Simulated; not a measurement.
Polarisabilities and homonuclear dispersion coefficients (atomic units). Calculated with a radial shooting solver on a logarithmic mesh with Libxc functionals: scalar-relativistic Kohn-Sham, LDA (Slater exchange, Perdew-Wang correlation), spin-polarised, spherical densities, finite nucleus; open shells are filled with parallel spins first (spin-orbit coupling, left out, can overturn this in heavy ions); Fermi nuclear charge, rms radius of each element as measured or else 0.836 A^(1/3) + 0.57 fm. Response by self-consistent Sternheimer equations with the Hartree and adiabatic LDA kernel, the relativistic mass of each level held fixed and spin-orbit coupling left out. For heavy and open-shell atoms this level of theory can miss by tens of per cent. "Uncoupled" leaves out the induced potential. Quadrupole and octupole values are given only where no p, d or f shell is open.

\begin{tabular}{lrrrrrrrr}
species & configuration & alpha1 (bohr^3) & alpha1, uncoupled & alpha2 (bohr^5) & alpha3 (bohr^7) & C6 & C8 & recommended alpha1 \\ \hline
Md & [Rn] 5f13 7s2 & 105.2 & 184.1 & - & - & 1417 & - & 109 +/- 20 \\
Cf+ & [Rn] 5f10 7s1 & 49.11 & 84.43 & - & - & 438.5 & - & - \\
Li & [He] 2s1 & 143.6 & 165.5 & 1715 & 46490 & 1142 & 89170 & 164.113 +/- 0.0005 \\
Ca3+ & [Ne] 3s2 3p5 & 2.537 & 4.084 & - & - & 6.827 & - & - \\
Po+ & [Hg] 6p3 & 25.76 & 40.53 & - & - & - & - & - \\
\end{tabular}

Recommended values: Schwerdtfeger and Nagle, table of static dipole polarisabilities (2023 update), measured or computed.

Run times: 5 timed runs behind this took 0.26 to 10 s of wall time each (median 4 s), on one thread (processor not recorded).
